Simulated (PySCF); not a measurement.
How the electrostatic solvation energy scales with the dielectric constant

System: C$_{2}$H$_{8}$BNO, singlet, geometry from GFN2-xTB. Level: PBE/6-31G (PySCF). Sums are taken with unrounded values, so a last digit can differ.

IEF-PCM at a fixed geometry gives E(solvent) - E(gas) = -5.52 kcal/mol in acetonitrile (ε = 35.688). Other solvents: methanol (ε = 32.613), 2-propanol (ε = 19.264), toluene (ε = 2.3741).

Question: Estimate the other solvents by scaling with f(ε) = (ε - 1)/(2ε + 1) (Onsager, for a dipole).

Answer: f = 0.4793 for acetonitrile; each estimate is -5.52 × f(ε)/0.4793.
| solvent | f(ε) | estimate (kcal/mol) | IEF-PCM run (kcal/mol) |
|---|---|---|---|
| methanol | 0.4774 | -5.50 | -5.49 |
| 2-propanol | 0.4621 | -5.32 | -5.29 |
| toluene | 0.2390 | -2.75 | -2.54 |
The scaling leaves out higher multipoles, the cavity's shape and the solute's polarisation. Cavity and dispersion terms are in neither column.
